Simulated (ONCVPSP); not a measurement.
**At (Z = 85): one change to an ONCV potential, before and after**

- Element: astatine (At)
- Generator: ONCVPSP 4.0.1
- Type: optimised norm-conserving Vanderbilt (ONCV)
- Functional: PBEsol
- Relativity: scalar-relativistic
- Frozen core: [Xe] 4f14
- Valence charge: 17
- Reference configuration: 5d10 6s1.75 6p5.25
- Partial waves: 6s: rc 1.80 bohr, ncon 3, nbas 8, qcut 2.8 1/bohr, 2 projectors, debl 1.2 Ha; 6p: rc 1.75 bohr, ncon 4, nbas 8, qcut 3.8 1/bohr, 2 projectors, debl 0.7 Ha; 5d: rc 1.20 bohr, ncon 4, nbas 8, qcut 6.7 1/bohr, 1 projector
- Local potential: polynomial inside 0.95 bohr (lpopt 5, dvloc0 4 Ha)
- Core correction: none

Change: s: rc 2.24.

Cutoffs: the cutoffs (Ha) at which the residual kinetic energy of the hardest occupied pseudo-wave falls to 1 and 0.1 mHa per electron; they do not see the model core or the augmentation charge, which bear on the density cutoff. Errors are all-electron minus pseudo energies relative to the spin-unpolarised reference configuration.

Task: Predict the effect on cutoff, ghosts and configuration errors.

Result: The potential gets softer (56 Ha and 138 Ha → 47 Ha and 138 Ha); both files keep a bound ghost (p, s); of the 4 tests that both files solve, the error grows in 2 and shrinks in 1 by more than 15 % and 0.3 meV (median size 14.9 → 15.5 meV). A larger radius leaves more room for a smooth pseudo-wave, so fewer plane waves are needed.

| quantity | base | changed |
| --- | --- | --- |
| cutoff, loose | 56 Ha | 47 Ha |
| cutoff, tight | 138 Ha | 138 Ha |
| loose cutoff by channel | s 56 Ha, p 35 Ha, d 47 Ha | s 24 Ha, p 35 Ha, d 47 Ha |
| bound ghosts | s, p | s, p |
| GHOST(+) flags under 300 eV | s at 108.1 eV | s at 67.7 eV |
| error for 5d10 6s2 6p5, meV [ΔE -3.20 eV] | -2.0 | -4.4 |
| error for 5d10 6s2 6p4, meV [ΔE 7.32 eV] | -8.6 | -11 |
| error for 5d10 6s2 6p3, meV [ΔE 26.08 eV] | -21 | -20 |
| error for 5d9 6s2 6p6, meV [ΔE 31.51 eV] | -173 | -78 |
| p: phases at 1.77 bohr within 0.05 rad from the reference energy up to (Ha; the scan ends near 5) | to the end of the scan | to the end of the scan |
| d: phases at 1.22 bohr within 0.05 rad from the reference energy up to (Ha; the scan ends near 5) | 4.7 | 4.7 |

 A true bound ghost makes a file unfit for plane-wave use even where its test errors are small: the radial tests pick states by their node count and pass the ghost by.

Time and hardware: of two timed runs behind this, the shorter took 4.6 s of wall time and the longer 4.7 s, on one thread (processor not recorded).
